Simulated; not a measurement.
A set of 12 reactions (redistribution), with CCSD(T)/CBS values in kJ/mol:

```tsv
reaction	ΔE
`[F][Ge]([F])([SH])[Cl]` + `B[SiH2]C[SiH3]` → `[F][Ge]([SiH3])([SH])[Cl]` + `B[SiH2]CF`	153.4
`[CH3][Ge]([CH3])([Cl])[SeH]` + `[SiH3]O[SiH2]S` → `[CH3][GeH]([Cl])[SeH]` + `C[SiH](S)O[SiH3]`	-7.3
`OP[SiH3]` + `CO[SiH2][Si](O)(O)F` → `O[SiH2]PO` + `CO[SiH2][SiH](O)F`	35.5
`O[SiH2]O[SiH](F)F` + `F[Si](F)(F)[SiH2]Cl` → `F[SiH](F)[Si](F)(F)F` + `O[SiH2]O[SiH2]Cl`	34.7
`[F][Zn][CH2]S` + `C[CH2][GeH2][Cl]` → `[CH3][Zn][CH2]S` + `F[CH2][GeH2][Cl]`	172.3
`[NH2][AlH][SiH](F)[SiH3]` + `C[SiH2][GaH2]` → `C[SiH2][SiH](F)[SiH3]` + `[NH2][AlH][GaH2]`	-4.9
`O=C[SiH](O)Cl` + `CO[SiH3]` → `O=C[SiH2]Cl` + `OCO[SiH3]`	165.6
`C[SiH](N)[SiH2]O` + `[AlH2][CH2]C[TeH]` → `C[SiH](N)[CH2][AlH2]` + `O[SiH2]C[TeH]`	-99.0
`[OH][Al]([OH])[OH]` + `C[N](C)[Mo](=[O])(=[O])[F]` → `C[N](C)[Al]([OH])[OH]` + `[O]=[Mo](=[O])([OH])[F]`	65.0
`O[Si]1(Cl)C=N1` + `CCN[SiH3]` → `O[SiH]1C=N1` + `CCN[SiH2]Cl`	-29.0
`[GeH3][GeH2][SiH2][GeH2][GeH3]` + `[SiH3][GeH2][GeH2][SiH2][GeH3]` → `[GeH3][SiH2][GeH2][SiH2][GeH2][GeH3]` + `[SiH3][GeH2][GeH2][GeH3]`	0.4
`CS[Si]SC` + `[CH3][AlH][GeH3]` → `C[Si]SC` + `C[S][AlH][GeH3]`	-42.1
```

Gas-phase electronic energies from the program, PBE0-D4/def2-TZVP geometries. CBS: MP2 limit from def2 TZ/QZ plus the TZ coupled-cluster correction, frozen cores. This one scheme is used for every species. Functionals use def2-TZVPP. B3LYP here is the variant with VWN-RPA as its local correlation; programs differ in this. Elements past krypton have def2 core potentials. For Ga, Ge, Mo, Se, Te outer-core shells are correlated without core-valence functions, which leaves a few kJ/mol of doubt a bond. Scalar relativity is left out up to krypton. One conformer a species, not always the lowest.

Q: Give the mean, mean absolute and largest difference (level minus CCSD(T)/CBS, kJ/mol) for: PBE-D4, r2SCAN-D4, B3LYP-D4, ωB97X-V, r2SCAN, PBE0, MP2/def2-TZVPP, SCS-MP2/def2-TZVPP, CCSD/def2-TZVPP, HF/def2-QZVPP, MP2/def2-QZVPP, SCS-MP2/def2-QZVPP, MP2/CBS(def2), CCSD/CBS(def2). (Best estimate.)

A: Computed: 
```
             level  mean  mean absolute  largest
            PBE-D4  -3.8            8.7    -22.2
         r2SCAN-D4  -1.7            3.9    -11.7
          B3LYP-D4  -2.4            5.2    -15.1
           ωB97X-V  -3.2            4.6    -15.9
            r2SCAN  -1.8            4.1    -12.3
              PBE0  -3.3            6.6    -15.6
    MP2/def2-TZVPP   2.3            3.8     18.1
SCS-MP2/def2-TZVPP   1.0            2.5     12.3
   CCSD/def2-TZVPP  -0.3            2.8     -6.0
     HF/def2-QZVPP  -1.6            4.9    -16.8
    MP2/def2-QZVPP   2.5            4.2     16.0
SCS-MP2/def2-QZVPP   1.2            2.7     11.1
     MP2/CBS(def2)   2.4            4.4     13.0
    CCSD/CBS(def2)  -0.3            1.0     -3.5
```

The largest T1 diagnostic in the set is 0.025, for `[O]=[Mo](=[O])([OH])[F]` (customary mark 0.02).

CCSD(T)/CBS is a level of theory with its own doubt, and the functionals carry their triple-zeta basis error, so these figures describe this set and don't rank the functionals.

Wall-clock times of runs on species here (6 to 20 atoms): PBE-D4/def2-TZVPP single point (48 runs), 1.1 to 14 s each on 2 to 6 threads, plus one NVIDIA H100 GPU for 8 of the runs; r2SCAN-D4/def2-TZVPP single point (48 runs), 1.8 to 22 s each on 2 to 6 threads, plus one NVIDIA H100 GPU for 8 of the runs; wB97X-V/def2-TZVPP single point (48 runs), 2.3 to 41 s each on 2 to 6 threads, plus one NVIDIA H100 GPU for 8 of the runs; MP2/def2-QZVPP single point (45 runs), 3.3 to 50 s each on 2 to 6 threads, plus one NVIDIA H100 GPU for 9 of the runs; PBE0-D4/def2-TZVP relaxation (48 runs), 7.5 s to 6.5 min each on 2 to 6 threads, plus one NVIDIA H100 GPU for 10 of the runs; PBE0-D4/def2-TZVP vibrational analysis (30 runs), 31 s to 5 min each on 2 to 4 threads, plus one NVIDIA H100 GPU for 2 of the runs. They ran on various AMD EPYC, Arm Neoverse and Intel Xeon processors (where recorded). Some hosts and some GPUs were shared, and the program was a development build.
